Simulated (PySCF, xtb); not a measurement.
C3H6BNO, SMILES CB1CN=CO1.

Coordinates come from a ωB97X-D3(BJ)/def2-SVP optimisation. This is a generated structure with no PubChem entry under its InChIKey; it may be hypothetical. Other conformers were not sampled.

These are IEF-PCM-ωB97X/def2-SVP in PySCF values and carry that method's errors.

The values are the electrostatic part of the solvation free energy, E(continuum) − E(gas) at the gas-phase geometry, in a cavity of scaled van der Waals radii (PySCF's table); cavitation and dispersion terms are not included. In vacuum the orbital gap is 12.06 eV. The dipole moment in vacuum is 1.55 D.

```json
[
 {"solvent": "water", "ε": "78.36", "ΔG(elec) (kcal/mol)": "-5.0", "dipole (D)": "1.93", "gap (eV)": "12.33"},
 {"solvent": "cyclohexanone", "ε": "15.62", "ΔG(elec) (kcal/mol)": "-4.6", "dipole (D)": "1.90", "gap (eV)": "12.31"},
 {"solvent": "dichloromethane", "ε": "8.93", "ΔG(elec) (kcal/mol)": "-4.3", "dipole (D)": "1.87", "gap (eV)": "12.29"}
]
```

For comparison, GFN2-xTB/ALPB(water) (xtb, at the GFN2-xTB geometry, all terms of that model) gives -3.0 kcal/mol.
